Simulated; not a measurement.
`F[Si](F)(F)[GeH3]` + `CN[SiH2]F` → `C[N]([GeH3])[SiH2]F` + `F[SiH](F)F` at 298.15 K and 1 bar (cleavage of the Ge–Si bond).

Calculated with an electronic-structure code (gas phase, PBE0-D4/def2-TZVP geometries, no zero-point term in ΔE). CBS: MP2 limit from def2 TZ/QZ plus the TZ coupled-cluster correction, frozen cores. For Ge outer-core shells are correlated without core-valence functions, which leaves a few kJ/mol of doubt a bond. Scalar relativity is left out up to krypton. One conformer a species, not always the lowest.

```tsv
species	CCSD(T)/CBS energy (Eh)	H − E (kJ/mol)	S (J/(mol·K))
`F[Si](F)(F)[GeH3]`	-2666.58098	108.5	354.6
`CN[SiH2]F`	-485.32263	214.9	317.2
`C[N]([GeH3])[SiH2]F`	-2562.63827	256.3	382.5
`F[SiH](F)F`	-589.26725	60.9	277.9
```

H − E and S are ideal-gas, rigid-rotor, harmonic terms from PBE0-D4/def2-TZVP, for one conformer and one mirror image of each species. 1 Eh = 2625.50 kJ/mol, R = 8.31446 J/(mol·K).

By hand: ΔE, ΔH, ΔS and ΔG.

ΔE = (-2562.63827) + (-589.26725) − (-2666.58098) − (-485.32263) = -0.00191 Eh = -5.0 kJ/mol. Δ(H − E) = 256.3 + 60.9 − 108.5 − 214.9 = -6.2, so ΔH = -11.2 kJ/mol. ΔS = 382.5 + 277.9 − 354.6 − 317.2 = -11.4 J/(mol·K). ΔG = -11.2 − 298.15 × (-11.4)/1000 = -7.8 kJ/mol.

By hand: the equilibrium constant, and the temperature at which ΔG would vanish if ΔH and ΔS stayed fixed.

log₁₀ K = −ΔG/(RT ln 10) = 1.4. ΔG = 0 at ΔH/ΔS = 982 K, though so small a ΔS makes that figure unsure.

The number of gas molecules stays the same, so ΔS is small and ΔH decides. A doubt of 5 kJ/mol in ΔE shifts log₁₀ K by 0.9 here. Other conformers and mirror images would add mixing entropy, several J/(mol·K) or more a flexible species. Modes under 60 cm⁻¹, often nearly free rotors, make the harmonic entropy too high. These are equilibria of isolated gas molecules and say nothing of rates. Largest T1 diagnostic: 0.012 (customary marks: 0.02 for closed shells, 0.045 for open ones).

Wall-clock times of runs on species here (5 to 13 atoms): PBE0-D4/def2-TZVP relaxation (4 runs), 9.5 to 42 s each on 2 to 4 threads, plus one NVIDIA H100 GPU for one of the runs; PBE0-D4/def2-TZVP vibrational analysis (4 runs), 37 s to 3.2 min each on 2 to 4 threads, plus one NVIDIA H100 GPU for one of the runs. They ran on AMD EPYC 7R13 or Arm Neoverse V1 (where recorded). Some hosts and some GPUs were shared, so the times are rough. The program was a development build.
